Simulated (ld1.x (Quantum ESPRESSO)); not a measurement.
**Building the PAW potential for ruthenium (BLYP, scalar-relativistic).**

| Quantity | Value |
| --- | --- |
| Element | Ru (Z = 44) |
| Generator | ld1.x (Quantum ESPRESSO) 7.5 |
| Type | PAW |
| Functional | BLYP |
| Relativity | scalar-relativistic |
| Frozen core | [Ar] 3d10 4s2 |
| Valence charge | 14 |
| Reference configuration | 4p6 4d6 5s0 5p0 (charge +2) |
| Partial waves | 5s (bound, empty): rcut 2.10, rcutus 2.30 bohr; 5s channel at 3.05 Ry: rcut 2.10, rcutus 2.30 bohr; 4p (bound): rcut 1.55, rcutus 1.70 bohr; 5p (bound, empty): rcut 1.55, rcutus 1.70 bohr; 4d (bound): rcut 1.45, rcutus 1.80 bohr; 4d channel at 1.3 Ry: rcut 1.45, rcutus 1.80 bohr |
| Local potential | all-electron potential smoothed inside 1.45 bohr (lloc = -2) |
| Core correction | Bessel-smoothed model core inside 1.25 bohr |
| Augmentation charge | BESSEL, radius 1.40 bohr |

All-electron outer shells of the reference configuration (BLYP, scalar-relativistic, ld1.x):

```
shell  level (eV)  outermost node (bohr)  outermost maximum (bohr)
   4s      -96.42                   0.48                      0.91
   4p      -66.30                   0.49                      0.98
   4d      -24.05                   0.48                      1.20
   5s      -19.28                   1.22                      2.44
   5p      -13.69                   1.37                      2.90
```

Problem. Does the generator finish with these settings?

Solution. Yes, a potential is produced and its reference levels are reproduced.

Problem. Estimate the cutoffs (Ry, on a coarse ladder) from which the occupation-weighted sum of valence levels, in a spherical-Bessel basis at the reference potential, stays within 10 and 1 mRy of its value at 400 Ry.

Solution. 35 Ry and 55 Ry.

Problem. What does a ghost test show?

Solution. Ghost state, extra bound levels that the all-electron valence spectrum of the same l lacks: s at -50.1 eV. A true bound ghost makes a file unfit for plane-wave use.

Problem. Is the overlap operator S = 1 + Σ q|β⟩⟨β| positive definite (Bessel basis up to 400 Ry)?

Solution. Yes: its lowest eigenvalue is 0.14 (p channel).

Problem. Tests: 4p6 4d7 5s1 5p0; 4p6 4d7 5s0 5p0; 4p6 4d5 5s0 5p0; 4p5 4d7 5s1 5p0; 4p6 4d6 5s1 5p1; 4p6 4d6 5s1 5p0; 4p6 4d4 5s0 5p0. Which has the largest error in its energy relative to the reference configuration, and how large is it?

Solution. 4p6 4d4 5s0 5p0, with -90 meV (all-electron minus pseudo) on +74.90 eV.

Timing: the run behind this took 2.7 s of wall time on one thread (processor not recorded).
